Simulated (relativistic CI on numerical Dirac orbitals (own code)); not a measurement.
Radial Dirac CI calculation of Pt2+.

Command:

```sh
python run_levels.py task.json out
```

Input:

```
atom Pt  Z=78  charge=2  electrons=76
nucleus A=195  rms_radius_fm=5427.0000
hamiltonian dirac-coulomb  breit=on  qed=on  c_scale=1
orbitals kli  potential=per-configuration
slater_scale 1
correlation none
mixing on
grid step=0.0125 r_max=67.1
scf mixing=0.4 start=green max_iterations=56 tolerance=2e-08 node_fill=0.05
configurations
  [Xe] 4f14 5d8
end
```

Output:

```
SCF 1: [Xe] 4f14 5d8
 iter      energy (Ha)   residual   last orbital (Ha)
    1     -9190.007607   2.80e+00     -2.22804
    2     -9222.406821   1.23e+00     -2.17312
    3     -9230.052696   2.36e-01     -1.88171
    4     -9230.521616   4.08e-02     -1.81348
    5     -9230.540648   4.81e-03     -1.86495
    6     -9230.538619   2.94e-03     -1.85580
    7     -9230.539232   4.38e-04     -1.85899
    8     -9230.539304   5.33e-05     -1.85970
    9     -9230.539350   3.35e-05     -1.85968
   10     -9230.539332   1.08e-06     -1.85969
   11     -9230.539331   2.65e-07     -1.85969
   12     -9230.539331   1.05e-09     -1.85969
orbital energies (Ha): 4d5/2 -14.1253  4f5/2 -10.2092  4f7/2 -9.9862  5s -1.2598  5p1/2 -1.8356  5p3/2 -1.8281  5d3/2 -1.8805  5d5/2 -1.8597
configuration averages (Ha): Dirac-Coulomb, Breit, QED
  5d8                          -9230.539331    2.739069    0.289658
levels: no., configuration, term, J, E (cm-1), weight
   1 5d8                    3F   4                0.0  0.99
   2 5d8                    3F   3             3634.6  1.00
   3 5d8                    3F   2             5550.7  0.93
   4 5d8                    3P   2            14755.2  0.49
   5 5d8                    3P   1            19035.0  1.00
   6 5d8                    3P   0            19390.2  0.99
   7 5d8                    3P   2            19707.9  0.51
   8 5d8                    1G   4            23785.5  0.99
   9 5d8                    1S   0            56002.2  0.99
lowest total energy -9227.568529 Ha
end: converged
```

Against the reference input this run has: nuclear radius 5427.0 fm. The reference run ends at -18399.123695 Ha with Breit and QED terms. The iteration limit was 56 against 150. With a changed speed of light or nuclear radius the levels are not those of the real ion, and the QED model is not rescaled. This setting is bad on purpose; its numbers may not be properties of the ion.

With so few configurations and no correlation, terms lie too far apart (by 10 to 50 % or more near neutrality), their order can be wrong, and levels of other configurations are missing. Terms and fine structure of an open d or f shell near neutrality can be off by tens of per cent either way.
